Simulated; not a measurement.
The input (input.yaml):

```yaml
crystal:
  periodic: [false, false, false]
  atoms:
    - { symbol: Ti, position_ang: [0.0, 0.0, 0.0] }
    - { symbol: F, position_ang: [0.0, 0.0, 2.08] }
    - { symbol: Cl, position_ang: [2.2349, 0.0, -0.7892] }
    - { symbol: Cl, position_ang: [-1.1163, 1.9339, -0.7892] }
    - { symbol: Cl, position_ang: [-1.1163, -1.9339, -0.7892] }
    - { symbol: O, position_ang: [0.0, 0.0, 3.61] }
    - { symbol: H, position_ang: [-0.5144, -0.8011, 3.9471] }
magnetization:
  spin_polarized: true
  initial_magnetization: 1
basis:
  gaussian: { orbitals: def2-SVP }
hamiltonian:
  xc: pbe
relax:
  f_tol: 0.15
  max_steps: 25
  restrain:
    - { distance: [1, 5], at: 2.43, k: 30.0 }
    - { distance: [0, 1], at: 1.83, k: 30.0 }
```

Command:

```bash
$ dft run input.yaml --threads 4 --pin off --max-ram 5120MiB --backend cpu --events-out ev --progress --plain --runs-dir out
```

Hardware: 4 threads of Arm Neoverse V1, with other jobs on the host.

Question: Roughly how long does this run take, and how much memory?

Answer: 3.7 min, with a peak of 0.34 GiB, for 25 ionic steps.
